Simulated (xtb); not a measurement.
Al2Br4Cl2, triplet, geometry from GFN2-xTB of the parent state (such geometries of metal compounds can be far from the true shape) (a higher spin typed on purpose: for a closed-shell molecule this is an excited state); GFN0-xTB in xtb.

Here is a job for xtb.
```
$ xtb mol.xyz --gfn 0 --chrg 0 --uhf 2 --json

# file mol.xyz
8

Al     1.57595536     0.00517341     0.00804786
Al    -1.57595536    -0.00517341    -0.00804786
Cl    -0.00501825     1.56010127    -0.02019171
Br     2.60933037    -0.00076430     2.00133907
Br     2.62957257     0.01796212    -1.97458581
Cl     0.00501825    -1.56010127     0.02019171
Br    -2.62979808     0.05214538     1.97367844
Br    -2.60910486    -0.06934319    -2.00043169
```

**Question.** Write the output that xtb gives for this input, abridged.

**Answer.** 
```
   ID    Z sym.   atoms
    1   13 Al     1, 2
    2   17 Cl     3, 6
    3   35 Br     4, 5, 7, 8

           -------------------------------------------------
          |                Calculation Setup                |
           -------------------------------------------------

molecular fragmentation (1/2 indicates fragments):
11111112
# atoms in fragment 1/2:     7     1
 fragment masses (1/2) :      364.58       79.90
CMA distance (Bohr)    :   7.576
constraining FC (au)   :  0.0500

           -------------------------------------------------
          |                 G F N 0 - x T B                 |
           -------------------------------------------------

          ...................................................
          :                      SETUP                      :
          :.................................................:
          :  # basis functions                  80          :
          :  # atomic orbitals                  72          :
          :  # shells                           24          :
          :  # electrons                        48          :
          :  electronic temp.          300.0000000     K    :
          :  accuracy                    1.0000000          :
          :  -> integral cutoff          0.2500000E+02      :
          :  -> integral neglect         0.1000000E-07      :
          ...................................................

         :::::::::::::::::::::::::::::::::::::::::::::::::::::
         ::                     SUMMARY                     ::
         :::::::::::::::::::::::::::::::::::::::::::::::::::::
         :: total energy             -25.832148889452 Eh    ::
         :: gradient norm              0.083092599321 Eh/a0 ::
         :: HOMO-LUMO gap              0.084914888661 eV    ::
         ::.................................................::
         :: H0 energy                -25.758701291293 Eh    ::
         :: repulsion energy           0.052842263818 Eh    ::
         :: electrostat energy        -0.121058069862 Eh    ::
         :: -> Gsolv                   0.000000000000 Eh    ::
         ::    -> Gsasa                0.000000000000 Eh    ::
         ::    -> Gshift               0.000000000000 Eh    ::
         :: dispersion energy         -0.005231792115 Eh    ::
         :: short-range corr.          0.000000000000 Eh    ::
         :: add. restraining           0.000000000000 Eh    ::
         :: total charge              -0.000000000000 e     ::
[...]
        36                         -0.0662736              -1.8034
       ...                                ...                  ...
        72                          3.2370521              88.0847
      -------------------------------------------------------------
                  HL-Gap            0.0031206 Eh            0.0849 eV
             Fermi-level            0.0000000 Eh            0.0000 eV

     #   Z          covCN         q      C6AA      α(0)
     1  13 Al       3.416     0.367   137.424    22.828
     2  13 Al       3.416     0.367   137.424    22.828
     3  17 Cl       1.555    -0.030    98.201    15.149
     4  35 Br       0.796    -0.169   184.980    21.942
     5  35 Br       0.796    -0.169   184.980    21.942
     6  17 Cl       1.555    -0.030    98.201    15.149
     7  35 Br       0.796    -0.169   184.980    21.942
     8  35 Br       0.796    -0.169   184.980    21.942

 Mol. C6AA /au·bohr⁶  :       9454.449478
 Mol. C8AA /au·bohr⁸  :     618240.155092
 Mol. α(0) /au        :        163.720674

Wiberg/Mayer (AO) data.
largest (>0.10) Wiberg bond orders for each atom

 ---------------------------------------------------------------------------
     #   Z sym  total        # sym  WBO       # sym  WBO       # sym  WBO
 ---------------------------------------------------------------------------
     1  13 Al   2.866 --     4 Br   0.916     5 Br   0.916     3 Cl   0.493
                             6 Cl   0.493
     2  13 Al   2.866 --     8 Br   0.916     7 Br   0.916     6 Cl   0.493
                             3 Cl   0.493
     3  17 Cl   1.102 --     2 Al   0.493     1 Al   0.493
     4  35 Br   1.039 --     1 Al   0.916
     5  35 Br   1.039 --     1 Al   0.916
     6  17 Cl   1.102 --     2 Al   0.493     1 Al   0.493
     7  35 Br   1.039 --     2 Al   0.916
     8  35 Br   1.039 --     2 Al   0.916
 ---------------------------------------------------------------------------

Topologies differ in total number of bonds
Writing topology from bond orders to xtbtopo.mol

 dipole moment from electron density (au)
     X       Y       Z
  -0.0000  -0.0000  -0.0000  total (Debye):    0.000

           -------------------------------------------------
          | TOTAL ENERGY              -25.832148889452 Eh   |
          | GRADIENT NORM               0.083092599321 Eh/α |
          | HOMO-LUMO GAP               0.084914888661 eV   |
           -------------------------------------------------

normal termination of xtb
```
